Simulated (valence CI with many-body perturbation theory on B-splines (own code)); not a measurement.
# A CI+MBPT run for Fl⁹²⁺

Computed by relativistic CI+MBPT: four valence electrons over a frozen Dirac-Fock core [Ar], a basis of 7 s, 7 p, 8 d, 6 f, 4 g, 1 h functions for each j, with the one-electron correlation potential Σ1 (screened to all orders), the two-electron term Σ2, the three-electron term Σ3, Breit, model QED; selected single and double excitations, second order for the rest, scaled by the run's own slope (own B-spline code, finite nucleus).

Command, and the settings that its task file holds:

```sh
python run_cv.py task.json out
```

```
atom Fl  Z=114  mass_number=290  rms_radius_fm=6.1036
core [Ar]
valence 3d4
avg = 1
basis = M
beyond = 1
breit = 1
cap = 32000
capref = 2200
cscale = 1
de = 0.0
dress = 0
eps = 2e-08
extrap = 1
h = 0.27
hh = 1
l2 = 3
lcore = 6
maxit = 60
n2 = 5
natural = 1
nlev = 190
nno = [4, 4, 5, 4, 3, 1]
nroot = 40
nsp = [3, 3, 3, 2, 1, 0]
pt2 = 1
qed = 1
rpa = 1
s1 = 1
s2 = 1
s3 = 1
screen = 1
tol = 2e-05
whole = 1
```

Q: Roughly how long does this run take on one core of Intel(R) Xeon(R) Processor @ 2.30GHz, and how much memory?

A: 15 s on 1 thread of Intel(R) Xeon(R) Processor @ 2.30GHz, on a shared host, peak memory 0.59 GiB.

Log. The first blocks belong to the next ion, which gives the ionisation energy. Fields: 2J, parity (1 odd), roots, reference size, generating configurations, candidates as configurations/state functions, variational space P, stored matrix elements, Davidson steps; e2 is the range of second-order energies in hartree. The first line gives the box (bohr), its intervals, the orbitals and the steps of their self-consistent field. Window is the range of levels sought, series limit the energy at which the first omitted orbital would enter, core excitation an estimate of the first excitation out of the core, left out the lowest levels not solved, and shifts from estimates the range by which levels moved from their first estimate, all in cm⁻¹.

```
rmax 1.2 intervals 53 orbitals 59 references ['3d4', '3d3 4s', '3d3 4p'] scf 2 t 0.6
2J=3 par=0 roots 2 ref 41 generators 2 cand 1677/4149 P 1056/2656 nnz 2e+06 it 4
2J=3 par=0 roots 2 ref 41 generators 3 cand 643/1534 P 1272/3252 nnz 2.9e+06 it 4
   second order: generators 3 cand 427/938 e2 -0.00001 -0.00000
reference levels 1516, estimated 19, window 7057052 1/cm; series limit 90299065, core excitation 4410658
2J=0 par=0 roots 2 ref 48 generators 2 cand 1079/1933 P 1620/2981 nnz 1.7e+06 it 3
2J=0 par=0 roots 2 ref 48 generators 3 cand 802/1499 P 1935/3637 nnz 2.7e+06 it 3
   second order: generators 5 cand 1275/2648 e2 -0.00001 -0.00000
2J=2 par=0 roots 2 ref 105 generators 3 cand 2043/9433 P 1316/6398 nnz 1e+07 it 4
2J=2 par=0 roots 2 ref 105 generators 3 cand 1241/5638 P 1954/9638 nnz 2.1e+07 it 4
   second order: generators 3 cand 603/2398 e2 -0.00001 -0.00000
2J=8 par=0 roots 2 ref 136 generators 2 cand 2227/16363 P 872/6397 nnz 1.1e+07 it 4
2J=8 par=0 roots 2 ref 136 generators 3 cand 1701/12599 P 2018/14609 nnz 4.9e+07 it 4
   second order: generators 4 cand 555/4387 e2 -0.00003 -0.00001
2J=4 par=0 roots 2 ref 155 generators 2 cand 2268/14992 P 939/6394 nnz 1e+07 it 4
2J=4 par=0 roots 2 ref 155 generators 3 cand 1693/11246 P 1999/13524 nnz 4.1e+07 it 4
   second order: generators 4 cand 633/4116 e2 -0.00002 -0.00001
2J=6 par=0 roots 2 ref 151 generators 3 cand 2271/16988 P 811/6394 nnz 1.2e+07 it 4
2J=6 par=0 roots 2 ref 151 generators 3 cand 1796/13241 P 1910/14674 nnz 5.1e+07 it 4
   second order: generators 3 cand 697/4961 e2 -0.00003 -0.00001
left out: unestimated 13109897, estimated 8756636, shifts from estimates -9 to 16
operators 1.0
```

The Davidson iterations converged.

The last digits are not significant, and no measured levels were compared; by estimate large intervals hold to a few tenths of a per cent, small ones and those within an open d or f shell to about a per cent. Excitations out of the core, of the other parity, are not computed and may begin above about 437 eV (a cautious bound); beyond it only levels of the ground parity were kept, without lifetimes. Only levels of the ground parity were solved; by the run's estimate the other parity begins above the list, which can be wrong where configurations are misplaced. The start configuration was taken from a lighter ion of the sequence.

```yaml
Valence_energy: -2221.503 hartree
Ionisation_energy: 14743 eV
Reference_configurations_for_the_orbitals: 3d4, 3d3 4s, 3d3 4p
Radial_orbitals: 59
Box_radius: 1.232 bohr
Largest_variational_space: 14674
Lowest_levels: (3d3/2^4) J=0 0.00, (3d3/2^3 3d5/2) J=1 531.74, (3d3/2^3 3d5/2) J=4 547.04, (3d3/2^3 3d5/2) J=2 558.77, (3d3/2^3 3d5/2) J=3 563.35 eV
```

Levels are named by their leading jj configuration (3d3/2^4 stands for four electrons in 3d with j = 3/2), which in mixed levels can hold well under half, so a name can repeat and another be missing.
